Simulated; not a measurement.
The numbers below are computed, except where a source is named.
Species: Pu LV. Configuration: [Kr] 4d4 (the NIST ground configuration).

Code: a radial shooting solver on a logarithmic mesh with Libxc functionals. Model: Dirac Kohn-Sham, Wu-Cohen GGA, spin-unpolarised, spherical densities, finite nucleus; open shells fill j = l - 1/2 first; Fermi nuclear charge, rms radius 5.8948 fm.

Energy parts (hartree):
total: -27480.1734
kinetic: 34503.9148
electron-nucleus: -66933.0914
Hartree: 5326.3248
exchange-correlation: -377.3217

Orbitals (lengths in bohr, moments of r in powers of bohr; r(max) is where P^2 peaks):
orbital,occ.,eigenvalue (hartree),<r^4>,r(max),<r^2>,small-component weight
1s1/2,2,-4584.514,1.751e-07,0.007819,0.0002466,1.34e-01
2s1/2,2,-949.3349,0.00002341,0.04699,0.003614,3.17e-02
2p1/2,2,-921.0103,0.00001326,0.03330,0.002474,3.19e-02
2p3/2,4,-764.2944,0.00002592,0.04249,0.003632,2.67e-02
3s1/2,2,-317.1371,0.0007925,0.1321,0.02291,1.12e-02
3p1/2,2,-304.3561,0.0006645,0.1220,0.02047,1.11e-02
3p3/2,4,-267.0733,0.001059,0.1398,0.02616,9.66e-03
3d3/2,4,-247.1022,0.0006558,0.1072,0.01948,9.49e-03
3d5/2,6,-239.5645,0.0007476,0.1118,0.02096,9.13e-03
4s1/2,2,-146.4211,0.01179,0.2816,0.09193,4.87e-03
4p1/2,2,-140.6782,0.01137,0.2757,0.08944,4.79e-03
4p3/2,4,-128.4518,0.01611,0.3042,0.1070,4.31e-03
4d3/2,4,-119.6392,0.01436,0.2869,0.09911,4.14e-03
4d5/2,0,-117.1627,0.01570,0.2944,0.1038,4.02e-03
5s1/2,0,-83.73860,0.09669,0.5052,0.2687,2.62e-03
5p1/2,0,-80.95461,0.09818,0.5051,0.2695,2.57e-03
5p3/2,0,-75.63271,0.1285,0.5446,0.3091,2.38e-03

The highest occupied level is 4d3/2 at -3255.5 eV. The density falls to 0.001 e/bohr^3 at r = 0.82 bohr.

Run on one thread of a shared host, so times are rough (Arm Neoverse N1): 0.14 s of CPU time, 0.14 s wall, 13 iterations on 2189 mesh points.
